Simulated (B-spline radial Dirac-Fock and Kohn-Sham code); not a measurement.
## Compton profile of Th⁵⁵⁺

System: the Th⁵⁵⁺ ion, configuration [Ar] 3d10 4s2 4p5.

The run's input, task.json:

```json
{"items": [{
  "Z": 90,
  "q": 55,
  "cfg": [[1, 0, 2], [2, 0, 2], [2, 1, 6], [3, 0, 2], [3, 1, 6], [3, 2, 10], [4, 0, 2], [4, 1, 5]],
  "A": 232,
  "rrms": 5.7848,
  "do": ["scatter"],
  "s": [0.0, 0.05, 0.1, 0.15, 0.2, 0.25, 0.3, 0.35, 0.4, 0.45, 0.5, 0.6, 0.7, 0.8, 0.9, 1.0, 1.1, 1.2, 1.4, 1.6, 1.8, 2.0, 2.5, 3.0, 3.5, 4.0, 5.0, 6.0],
  "pz": [0, 0.1, 0.2, 0.3, 0.4, 0.5, 0.6, 0.8, 1.0, 1.2, 1.4, 1.6, 1.8, 2.0, 2.5, 3.0, 4.0, 5.0, 7.0, 10.0, 15.0, 20.0, 30.0, 40.0, 60.0, 100.0],
  "hv_scatter": [1000, 2000, 10000, 17479.3, 20000, 50000, 100000, 1000000]
}]}
```

Command: `python xray_run.py task.json out`

The computed values come from an atomic code on a B-spline grid: the impulse approximation on Dirac-Fock densities. pz is in atomic units of momentum; subshell profiles are per electron, for a selection of subshells; open shells are spread over both j values by their weights.

```csv
pz,J total,J 1s1/2,J 3p3/2,J 4s1/2,J 4p3/2
3,1.155,0.00767,0.0375,0.0594,0.0632
4,1.068,0.00765,0.0370,0.0405,0.0558
5,0.9705,0.00763,0.0360,0.0263,0.0453
7,0.7888,0.00758,0.0324,0.0145,0.0232
10,0.6081,0.00747,0.0235,0.0132,0.00812
15,0.4081,0.00721,0.00909,0.00463,0.00639
20,0.2541,0.00687,0.00289,0.00158,0.00245
30,0.1093,0.00601,0.00172,0.00104,0.000530
40,0.05478,0.00506,0.00127,0.000254,0.000450
60,0.01850,0.00330,0.000334,4.80e-05,0.000127
100,0.004336,0.00126,2.34e-05,2.79e-05,8.72e-06
```

Question: What is the peak value J(0), and which subshell contributes most to it?

Answer: J(0) = 1.279. The 4p3/2 subshell gives the largest part, 18 %.

Mean momentum ⟨p⟩ by subshell (a.u.): 1s1/2 107, 2s1/2 38.0, 2p1/2 49.4, 2p3/2 40.3, 3s1/2 19.4, 3p1/2 22.9, 3p3/2 20.3, 3d3/2 24.3, 3d5/2 23.4, 4s1/2 11.9, 4p1/2 13.4, 4p3/2 12.4.
